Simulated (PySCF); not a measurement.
Intended: F3OTa, charge -1, doublet, geometry from GFN2-xTB (such geometries of metal compounds can be far from the true shape) (the multiplicity is a formal guess) (core potentials on Ta), HF/def2-SVP (PySCF).

Input for PySCF:
```python
from pyscf import gto, scf

mol = gto.Mole()
mol.atom = '''
Ta
O  1 1.725192
F  1 1.937285 2 103.400731
F  1 2.063586 2 146.665419 3 -100.472645
F  1 1.937285 2 103.400731 3 159.054710
'''
mol.basis = 'def2-svp'
mol.ecp = {'Ta': 'def2-svp'}
mol.charge = -1
mol.spin = 1
mol.verbose = 4
mol.build()

mf = scf.UHF(mol)
mf.max_cycles = 200
mf.conv_tol = 1e-2
mf.kernel()
```

Output, abridged:

```
PySCF version 2.14.0

[INPUT] verbose = 4
[INPUT] num. atoms = 5
[INPUT] num. electrons = 49
[INPUT] charge = -1
[INPUT] spin (= nelec alpha-beta = 2S) = 1
[INPUT] symmetry False subgroup None
[INPUT] Mole.unit = angstrom
[INPUT] Symbol           X                Y                Z      unit          X                Y                Z       unit  Magmom
[INPUT]  1 Ta     0.000000000000   0.000000000000   0.000000000000 AA    0.000000000000   0.000000000000   0.000000000000 Bohr   0.0
[INPUT]  2 O      1.725192000000   0.000000000000   0.000000000000 AA    3.260140392291   0.000000000000   0.000000000000 Bohr   0.0
[INPUT]  3 F     -0.448985780870   0.000000000000   1.884538389049 AA   -0.848460159669   0.000000000000   3.561261426533 Bohr   0.0
[INPUT]  4 F     -1.724076257425  -1.115106237025  -0.206122095193 AA   -3.258031944398  -2.107245387772  -0.389514308137 Bohr   0.0
[INPUT]  5 F     -0.448985780870   0.673677883467  -1.760012229824 AA   -0.848460159669   1.273066695929  -3.325941090252 Bohr   0.0

nuclear repulsion = 206.223898568798
number of shells = 36
number of NR pGTOs = 153
number of NR cGTOs = 88
basis = def2-svp
ecp = {'Ta': 'def2-svp'}

******** <class 'pyscf.scf.uhf.UHF'> ********
method = UHF
initial guess = minao
damping factor = 0
level_shift factor = 0
DIIS = <class 'pyscf.scf.diis.CDIIS'>
diis_start_cycle = 1
diis_space = 8
diis_damp = 0
SCF conv_tol = 0.01
SCF conv_tol_grad = None
SCF max_cycles = 50
direct_scf = True
direct_scf_tol = 1e-13
number electrons alpha = 25  beta = 24
<class 'pyscf.scf.uhf.UHF'> does not have attributes  max_cycles
Set gradient conv threshold to 0.1
init E= -415.610879948408

cycle= 1 E= -429.351054131902  delta_E= -13.7  |g|= 0.783  |ddm|= 5.54
cycle= 2 E= -429.404087985361  delta_E= -0.053  |g|= 0.608  |ddm|= 0.805
cycle= 3 E= -429.534778868691  delta_E= -0.131  |g|= 0.114  |ddm|= 0.47
cycle= 4 E= -429.54066557129  delta_E= -0.00589  |g|= 0.0356  |ddm|= 0.127
Extra cycle  E= -429.54131702219  delta_E= -0.000651  |g|= 0.0277  |ddm|= 0.0613
converged SCF energy = -429.54131702219  <S^2> = 0.7539031  2S+1 = 2.0038993
```

Q: Why isn't this the intended calculation, and what should change?

A: mf.max_cycles is no attribute (max_cycle is), and conv_tol is loose. The run ends without an error, but with the wrong result: -429.54132 Eh against -429.54194 Eh for the correct input (0.391 kcal/mol). The loose conv_tol alone causes this, since the correct input converges in 17 cycles, within the default 50. Signs: the log says "does not have attributes max_cycles", and the SCF stops after 4 cycles with |g| still 0.0277; <S^2> hardly shows it (0.754 in place of 0.759). Mend: drop both lines.
```diff
 mf = scf.UHF(mol)
-mf.max_cycles = 200
-mf.conv_tol = 1e-2
 mf.kernel()
```
